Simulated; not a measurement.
Computed with an electronic-structure code on PBE0-D4/def2-TZVP structures; ΔE is electronic, products minus reactants. CCSD(T)/CBS adds triple-zeta CCSD(T) − MP2 to the extrapolated MP2 energy (def2 sets, frozen cores). This one scheme is used for every species. Functionals use def2-TZVPP. def2 core potentials past Kr. For Te outer-core shells are correlated without core-valence functions, which leaves a few kJ/mol of doubt a bond. Each species was taken in one conformer, which may not be the lowest.

Reaction (ligand exchange at the Al–O bond): `B[O][AlH][CH3]` + `[SiH3][TeH]` → `[CH3][AlH][Te][SiH3]` + `BO`

`B[O][AlH][CH3]`:

```xyz
10

B    -1.874    1.443   -0.507
O    -0.660    0.948   -0.278
Al    0.882    0.321    0.013
C     1.065   -1.559    0.456
H    -2.320    1.433   -1.627
H    -2.517    1.894    0.407
H     2.074    1.351   -0.107
H     0.101   -2.071    0.501
H     1.562   -1.685    1.424
H     1.688   -2.074   -0.282
```

`[SiH3][TeH]`:

Cartesian coordinates in Å:
```
Si -0.451 0.462 0.070
Te 0.656 -1.514 -0.975
H 0.430 1.656 0.041
H -1.658 0.706 -0.758
H -0.849 0.180 1.472
H 1.872 -1.490 0.151
```

`[CH3][AlH][Te][SiH3]`:

```xyz
11

C     1.028    0.562    1.322
Al   -0.896    0.847    1.236
Te   -2.319    0.020   -0.688
Si   -0.380   -0.993   -1.887
H     1.547    1.527    1.316
H     1.290    0.070    2.265
H     1.430   -0.039    0.505
H    -1.695    1.619    2.367
H     0.272   -2.043   -1.065
H    -0.909   -1.605   -3.132
H     0.632    0.035   -2.240
```

`BO`:

Z-matrix (Å, degrees):
```
B
O 1 1.348
H 1 1.196 2 116.8
H 1 1.202 2 120.7 3 -180.0
H 2 0.961 1 113.5 3 180.0
```

CCSD(T)/CBS gives +7.9 kJ/mol.

Question: Another level gave +6.2 kJ/mol. Which?
A. B2PLYP/def2-TZVPP
B. r2SCAN-D4/def2-TZVPP
C. PBE/def2-TZVPP
D. PBE-D4/def2-TZVPP

Answer: C. PBE 6.2, r2SCAN-D4 11.7, PBE-D4 1.0, B2PLYP 20.1 kJ/mol.

Largest T1 diagnostic among the species: 0.014.

The D4 term adds −8.4 kJ/mol with B3LYP and −4.9 kJ/mol with PBE0; it sums over pairs of atoms, weighted by their polarisabilities, and B3LYP, whose exchange is more repulsive, gets the larger term. In def2-TZVPP, CCSD(T) changes the Hartree–Fock value by −18.0 kJ/mol (the triples alone add −4.6 kJ/mol) and MP2 changes it by −25.3 kJ/mol.

B3LYP here is the variant with VWN-RPA as its local correlation; programs differ in this.

CCSD(T)/CBS has its own doubt, a few kJ/mol and more with outer-core shells, so smaller differences from it don't rank the levels.

Wall-clock times of runs on species here (5 to 11 atoms): PBE-D4/def2-TZVPP single point (4 runs), 0.75 to 3.3 s each on 2 to 4 threads; PBE0-D4/def2-TZVPP single point (4 runs), 0.65 to 5.5 s each on 2 to 4 threads; r2SCAN-D4/def2-TZVPP single point (4 runs), 1.5 to 6.5 s each on 2 to 4 threads; PBE0-D4/def2-TZVP relaxation (4 runs), 3.9 s to 1.7 min each on 2 to 4 threads; PBE0-D4/def2-TZVP vibrational analysis (3 runs), 13 s to 2.2 min each on 2 threads; CCSD(T)/def2-TZVPP single point (4 runs), 2.5 s to 4.3 min each on 2 to 4 threads. The processor was Arm Neoverse V1 (where recorded). Some hosts were shared, and the program was a development build.
